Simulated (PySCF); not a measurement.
# Computed vibrations of [Tm(CH3)3]−

[Tm(CH3)3]− (singlet in the valence; each metal's 4f electrons, 13 of them, lie in its core potential, out of spins and levels). PySCF 2.14.0, RKS PBE0, Tm lcecp-0-SVP with ECP59, C def2-SVP, H def2-SVP; non-relativistic Hamiltonian with scalar-relativistic core potentials where named; density fitting; no spin-orbit coupling. Central differences of gradients.

```xyz
13

Tm    0.0000    0.0000    0.0000
C     2.6343   -0.0045    0.0000
H     3.0810    0.5108   -0.8797
H     3.0810    0.5108    0.8797
H     3.0881   -1.0201    0.0000
C    -1.3133    2.2836    0.0000
H    -1.9828    2.4128   -0.8797
H    -1.9828    2.4128    0.8797
H    -0.6606    3.1844    0.0000
C    -1.3210   -2.2791    0.0000
H    -1.0982   -2.9236   -0.8797
H    -1.0982   -2.9236    0.8797
H    -2.4275   -2.1643    0.0000
```

Run from Python with OMP_NUM_THREADS=2. Where DIIS fails, smearing, a level shift and second-order steps follow.
It took 84 s on 2 threads of Intel(R) Xeon(R) 6975P-C (Granite Rapids), with other jobs on the host.

**Question.** What are the harmonic wavenumbers and infrared intensities?

**Answer.** Modes are labelled in C3h; negative numbers are unstable modes, those under 60 cm⁻¹ near the noise; a finer grid moves soft modes by up to 10 cm⁻¹.
```tsv
cm⁻¹	km/mol	symmetry
-55	–	a''
-53	–	e''
-53	–	e''
51	35.5	a''
70	4.9	e'
70	4.9	e'
274	0.0	a'
291	37.8	e'
291	37.8	e'
305	0.0	e''
305	0.0	e''
307	0.0	a'
355	248.3	a''
387	141.1	e'
387	141.1	e'
1060	0.7	e'
1060	0.7	e'
1060	0.0	a'
1420	0.0	a'
1422	2.9	e'
1422	2.9	e'
1422	0.0	e''
1422	0.0	e''
1423	8.2	a''
2941	160.8	e'
2941	160.8	e'
2945	0.0	a'
3020	0.0	e''
3020	0.0	e''
3021	282.9	a''
3027	0.0	a'
3028	144.1	e'
3028	144.1	e'
```

**Question.** Is this a minimum?

**Answer.** Probably not: 3 unstable, though so soft as to be near the noise; the lowest moves the atoms so:
```
Tm   0.00  0.00  0.00
C    0.00  0.00  0.01
H    0.01  0.29  0.18
H   -0.01 -0.29  0.18
H    0.00  0.00 -0.32
C    0.00  0.00  0.01
H   -0.26 -0.13  0.18
H    0.26  0.13  0.18
H    0.00  0.00 -0.32
C    0.00  0.00  0.01
H    0.24 -0.16  0.18
H   -0.24  0.16  0.18
H    0.00  0.00 -0.32
```

An lcecp potential fixes the number of 4f electrons, so in runs with it no electron can move into or out of that shell.
